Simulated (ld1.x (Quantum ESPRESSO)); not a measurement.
**americium: TM pseudisation with LDA (PZ), scalar-relativistic reference atom.**

ld1.x (Quantum ESPRESSO) 7.5 was run on this input:

```
&input
   title='Am', zed=95., rel=1, dft='PZ', iswitch=3,
   config='[Rn] 5f6 6d1 7s2 7p0',
   nld=4, rlderiv=4.10, eminld=-6.0, emaxld=5.0, deld=0.02
 /
 &inputp
   pseudotype=2, tm=.true., lloc=0,
   nlcc=.false.,
   file_pseudopw='Am.UPF', file_wfcaegen='ae.wfc', file_wfcncgen='nc.wfc', file_beta='beta', file_chi='chi'
 /
4
6P  2  1   6.00   0.00  1.60  1.60  0.0
6D  3  2   1.00   0.00  3.80  3.80  0.0
5F  4  3   6.00   0.00  1.55  1.55  0.0
6S  1  0   2.00   0.00  2.30  2.30  0.0
 &test
   configts(1)='5f6 6s2 6p6 6d1 7s2 7p0'
 /
```

Command:

```bash
ld1.x < Am.in > Am.out
```

The program printed (shortened: banner, matrices, multipoles, cross overlaps and the repeated all-electron block are left out):

```
[... start of the log left out ...]

      Wfc   6P  rcut= 1.602  Using Troullier-Martins method

      Wfc   6D  rcut= 3.842  Using Troullier-Martins method

      Wfc   5F  rcut= 1.562  Using Troullier-Martins method

     ------------------- End of pseudopotential generation -------------------

     Computing logarithmic derivative in   4.11604

       Warning: n=4, l=3 expected 0 nodes, found 1
       Setting wfc to zero for this iteration
       (This warning will only be printed once per wavefunction)

       Warning: n=1, l=0 expected 0 nodes, found 1
       Setting wfc to zero for this iteration
       (This warning will only be printed once per wavefunction)

       Warning: n=2, l=1 expected 0 nodes, found 1
       Setting wfc to zero for this iteration
       (This warning will only be printed once per wavefunction)

       Warning: n=3, l=2 expected 0 nodes, found 1
       Setting wfc to zero for this iteration
       (This warning will only be printed once per wavefunction)

     [... 2 repeated lines left out ...]
       (This warning will only be printed once per wavefunction)

 %%%%%%%%%%%%%%%%%%%%%%%%%%%%%%%%%%%%%%%%%%%%%%%%%%%%%%%%%%%%%%%%%%%%%%%%%%%%%%
     Error in routine run_pseudo (1):
     Errors in PS-KS equation
 %%%%%%%%%%%%%%%%%%%%%%%%%%%%%%%%%%%%%%%%%%%%%%%%%%%%%%%%%%%%%%%%%%%%%%%%%%%%%%

     stopping ...
```

The run stopped because the pseudo-atom solver did not find the valence states with the expected number of nodes, which is the usual sign of a ghost state.

The run took about 1.7 s on one core of a shared server CPU.
